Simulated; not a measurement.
Rn LXIX, configuration [Ar].

Calculated with a radial shooting solver on a logarithmic mesh with Libxc functionals: Dirac Kohn-Sham, exchange-only PBE, spin-unpolarised, spherical densities, finite nucleus; Fermi nuclear charge, rms radius 5.6915 fm.

Energy parts (eV):
| part | energy |
|---|---|
| total | -496804.72 |
| kinetic | 611085.94 |
| electron-nucleus | -1151419.87 |
| Hartree | 49476.35 |
| exchange | -5947.15 |

Orbitals (lengths in bohr, moments of r in powers of bohr; r(90%) holds 90 % of the orbital's charge):
orbital  occ.  eigenvalue (eV)  <1/r>      <r>  r(90%)
1s1/2       2        -103984.5  109.2  0.01504  0.0277
2s1/2       2        -23369.53  27.47  0.06202  0.0975
2p1/2       2        -22755.49  27.38  0.05061  0.0849
2p3/2       4        -19961.66  21.26  0.05978  0.0969
3s1/2       2        -9170.789  10.77   0.1529   0.224
3p1/2       2        -8936.161  10.68   0.1430   0.215
3p3/2       4        -8201.198  9.019   0.1570   0.233

The highest occupied level is 3p3/2 at -8201.2 eV. The electron density at the nucleus is 3.746e+06 e/bohr^3.

Time and hardware: the run behind this took 0.04 s of wall time on one thread (processor not recorded).
